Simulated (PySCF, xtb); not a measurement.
Al2(mu-Cl)2(F)4 (Al2Cl2F4), SMILES [Cl][Al]([F])[F].[F][Al]([Cl])[F] (of the two monomers; the molecule is their bridged dimer), neutral, multiplicity 1.

Harmonic wavenumbers (cm⁻¹) from GFN2-xTB (xtb) at its own minimum, in rising order: 29, 81, 112, 114, 128, 168, 174, 175, 179, 215, 303, 349, 373, 414, 712, 728, 870, 879.

Question: What does B3LYP-D3(BJ)/def2-SVP (PySCF) give at its own minimum? (The exact figures need the calculation; the answer reports its results.)

Answer: 30, 105, 139, 140, 154, 192, 206, 213, 222, 274, 284, 365, 387, 466, 786, 806, 980, 985. Paired by order, the mean absolute difference is 43 cm⁻¹ and the zero-point energies are 8.6 and 9.6 kcal/mol.
